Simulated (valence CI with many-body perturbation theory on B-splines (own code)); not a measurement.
Mc75+: what the settings do

Computed by relativistic CI+MBPT: four valence electrons over a frozen Dirac-Fock core [Kr], a basis of 6 s, 6 p, 5 d, 5 f, 1 g functions for each j, with the one-electron correlation potential Σ1, the two-electron term Σ2, the three-electron term Σ3, Breit, model QED; selected CI, second order for the rest, scaled by the run's own slope (own B-spline code, finite nucleus).

No measured spectrum was set against this ion. As an estimate, large intervals hold to a few tenths of a per cent, small ones and those within an open d or f shell to about a per cent. The list stops below the first excitations out of the core. Only levels of the ground parity were solved; by the run's estimate the other parity begins above the list, which can be wrong where configurations are misplaced. The start configuration was taken from a lighter ion of the sequence.

The reference run has the lowest level (4d3/2^4) J=0 and an ionisation energy of 6034.62 eV. Its largest variational space holds 7044 state functions.

Levels are named by their leading jj configuration (3d3/2^4 stands for four electrons in 3d with j = 3/2), which in mixed levels can hold well under half, so a name can repeat and another be missing.

Changed runs:
A. hole-hole ladder in Σ2 on → off; box radius (bohr) 1.9648 → 3.13
B. screening of Σ1 on → off
C. Davidson tolerance 2e-05 → 0.0003; screening of Σ1 on → off
D. start configuration 4d4 → 5d4 (bad on purpose)

Excitation energies of the reference run in cm⁻¹, and shifts in cm⁻¹:

| Level | Reference | A | B | C |
| --- | --- | --- | --- | --- |
| (4d3/2^3 4d5/2) J=1 | 1404280 | -2624 | +589 | +589 |
| (4d3/2^3 4d5/2) J=4 | 1476820 | -3657 | +589 | +589 |
| (4d3/2^3 4d5/2) J=2 | 1502200 | -1730 | +591 | +591 |
| (4d3/2^3 4d5/2) J=3 | 1517970 | -2479 | +591 | +591 |
| Ionisation energy (eV) | 6034.62 | -0.59 | +0.20 | +0.20 |

Run D: It gave no result: the start configuration must fill the lowest shells above the core. The program said: "5d is not the lowest shell of its kind above the core".

Timing: 4 of the runs behind this took 22 to 24 s of wall time each, on one thread of Intel Xeon 6975P-C (Granite Rapids). The hosts were shared, so the times are rough.
